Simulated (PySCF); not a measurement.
**Spinor energies of Lr(93+) (lawrencium, charge +93)**

Start: [Ne]. Calculated with PySCF 2.14 in an even-tempered Gaussian basis (16 s from 24 bohr⁻², ratio 2.6; 14 p from 32 bohr⁻², ratio 2.6; 6 d from 33 bohr⁻², ratio 2.8; 3 f from 660 bohr⁻², ratio 2.8): generalised Hartree-Fock with the X2C-1e Hamiltonian and a Gaussian nucleus; spin-orbit coupling (SO) screened by Boettger's factors.

```csv
spinor shell,electrons,"ε, screened SO (eV)",weight of nominal j (screened SO),"rms radius, screened SO (bohr)"
1s1/2,2,-164573.6,1.000,0.0127
2s1/2,2,-40269.5,1.000,0.0510
2p1/2,2,-39441.1,1.000,0.0421
2p3/2,4,-32428.1,1.000,0.0526
```

```tsv
quantity	screened SO
E (hartree)	-23806.25486
M_J	0
⟨J²⟩	0.000
⟨L²⟩	0.172
⟨S²⟩	0.172
```

Breit and QED terms are absent; they matter most for the inner s and p1/2 levels.

Densities and radii are taken from the X2C orbitals without a picture-change correction, which distorts them close to the nucleus.
